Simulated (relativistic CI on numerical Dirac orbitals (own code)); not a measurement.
**Electric-dipole transitions in Ds9+**

Method of calculation: Dirac-Coulomb-Breit CI, KLI orbitals optimised for each configuration, QED by a radiative potential, unscaled Slater integrals (own radial code, finite nucleus).

Configurations in the expansion (outside the closed core [Xe] 4f14 5d10): 5f14.6s2.6p6.6d, 5f14.6s2.6p6.7s, 5f14.6s2.6p6.6f, 5f14.6s2.6p6.7p, 5f14.6s2.6p5.6d2, 5f14.6s2.6p6.6g, 5f14.6s2.6p6.7d, 5f14.6s2.6p6.8s, 5f14.6s2.6p5.6d.6f, 5f13.6s2.6p6.6d2, 5f14.6s2.6p6.5g, 5f14.6s2.6p6.8p, 5f14.6s2.6p5.6d.7s, 5f14.6s2.6p6.7f, 5f14.6s.6p6.6d2, 5f13.6s2.6p6.6d.7s, 5f13.6s2.6p6.6d.5g, 5f14.6s2.6p6.9s, 5f14.6s2.6p5.6d.6g, 5f14.6s2.6p5.6d.7p, 5f13.6s2.6p6.6d.7p, 5f14.6s.6p6.6d.6f. Double excitations out of closed p, d and f shells are left out; levels of such configurations are missing from the list, as are those of other unlisted configurations, and high levels can miss mixing partners.

| λ vac (Å) | Lower | Upper | A (s⁻¹) | log gf | S velocity/length |
| --- | --- | --- | --- | --- | --- |
| 131.97 | 5f14.6s2.6p6.6d 2D_3/2 [1] | 5f14.6s2.6p5.6d2 2D°_3/2 [239] | 6.85e+11 | 0.85 | 0.57 |
| 132.14 | 5f14.6s2.6p6.7s 2S_1/2 [3] | 5f14.6s2.6p5.6d.7s 4D°_3/2 [400] | 2.82e+11 | 0.47 | 0.69 |
| 132.63 | 5f14.6s2.6p6.6d 2D_5/2 [2] | 5f14.6s2.6p5.6d2 2F°_7/2 [278] | 4.00e+11 | 0.93 | 0.59 |
| 132.75 | 5f14.6s2.6p6.6d 2D_5/2 [2] | 5f14.6s2.6p5.6d2 2P°_3/2 [275] | 3.57e+11 | 0.58 | 0.64 |
| 134.00 | 5f14.6s2.6p6.6d 2D_5/2 [2] | 5f14.6s2.6p5.6d2 2D°_5/2 [259] | 5.42e+11 | 0.94 | 0.56 |
| 140.35 | 5f14.6s2.6p6.6d 2D_3/2 [1] | 5f14.6s2.6p5.6d2 4G°_5/2 [202] | 1.69e+11 | 0.48 | 0.57 |
| 173.73 | 5f14.6s2.6p6.6d 2D_3/2 [1] | 5f13.6s2.6p6.6d2 2F°_5/2 [106] | 1.83e+11 | 0.70 | 0.57 |
| 173.91 | 5f14.6s2.6p6.6d 2D_5/2 [2] | 5f13.6s2.6p6.6d2 2D°_5/2 [133] | 2.26e+11 | 0.79 | 0.50 |
| 176.94 | 5f14.6s2.6p6.6d 2D_5/2 [2] | 5f13.6s2.6p6.6d2 2F°_7/2 [125] | 1.46e+11 | 0.74 | 0.58 |
| 218.07 | 5f14.6s2.6p6.6d 2D_3/2 [1] | 5f14.6s2.6p5.6d2 2F°_5/2 [31] | 1.34e+11 | 0.76 | 0.54 |
| 220.46 | 5f14.6s2.6p6.6d 2D_5/2 [2] | 5f14.6s2.6p5.6d2 2D°_5/2 [38] | 8.78e+10 | 0.58 | 0.43 |
| 224.32 | 5f14.6s2.6p6.6d 2D_3/2 [1] | 5f14.6s2.6p5.6d2 2D°_3/2 [30] | 8.69e+10 | 0.42 | 0.43 |
| 226.21 | 5f14.6s2.6p6.6d 2D_5/2 [2] | 5f14.6s2.6p5.6d2 2F°_7/2 [35] | 7.78e+10 | 0.68 | 0.51 |
| 238.98 | 5f14.6s2.6p5.6d2 4G°_7/2 [9] | 5f14.6s2.6p5.6d.6f 2G_9/2 [286] | 1.10e+11 | 0.97 | 0.93 |
| 242.19 | 5f14.6s2.6p5.6d2 4G°_9/2 [14] | 5f14.6s2.6p5.6d.6f 2H_11/2 [306] | 7.03e+10 | 0.87 | 0.90 |
| 243.43 | 5f14.6s2.6p5.6d2 4G°_11/2 [18] | 5f14.6s2.6p5.6d.6f 4H_13/2 [313] | 8.80e+10 | 1.04 | 0.88 |
| 245.39 | 5f14.6s2.6p5.6d2 2G°_9/2 [27] | 5f14.6s2.6p5.6d.6f 2H_11/2 [362] | 1.53e+11 | 1.22 | 0.83 |
| 246.60 | 5f14.6s2.6p5.6d2 4G°_11/2 [18] | 5f14.6s2.6p5.6d.6f 4H_13/2 [307] | 6.56e+10 | 0.92 | 0.89 |
| 246.92 | 5f14.6s2.6p5.6d2 2H°_11/2 [25] | 5f14.6s2.6p5.6d.6f 2I_13/2 [342] | 1.70e+11 | 1.34 | 0.85 |
| 653.60 | 5f14.6s2.6p6.7p 2P°_3/2 [5] | 5f14.6s2.6p6.7d 2D_5/2 [36] | 1.27e+10 | 0.69 | 0.70 |

Terms are leading LS components. Brackets give the number of a level in order of energy, since labels repeat. The list gives strong lines, with weight on those to low levels, among the lowest 400 of 928 levels, so that lines to higher ones, which can be the strongest, are missing. Levels whose partners in the same complex of configurations lie outside the list can be far off, and so can their lines. Rates are taken at the computed energies, electric ones in the length gauge. A velocity-to-length ratio far from 1 marks an uncertain rate.

At this charge transitions that keep the count of f electrons are usually good to a few per cent. Terms inside the open d or f shell come out 10 to 20 % too wide with unscaled integrals. Levels and lines within the n = 5 or 6 shells can be off by up to 10 % or somewhat more, and those that change n by about 2 %, since core polarisation is missing. Levels that differ in their count of f electrons can be misplaced by several ten thousand cm⁻¹, since the correlation energy of f electrons is missing or only estimated; rates across such gaps can be off by orders of magnitude.

LS names give the leading component of a level, which can be under half, so a name can repeat, a term be missing and a line seem to break the LS rules.

Timing: the calculation behind this needed 4 s of wall time on one thread of Arm Neoverse V1. The host was shared, so the time is rough.
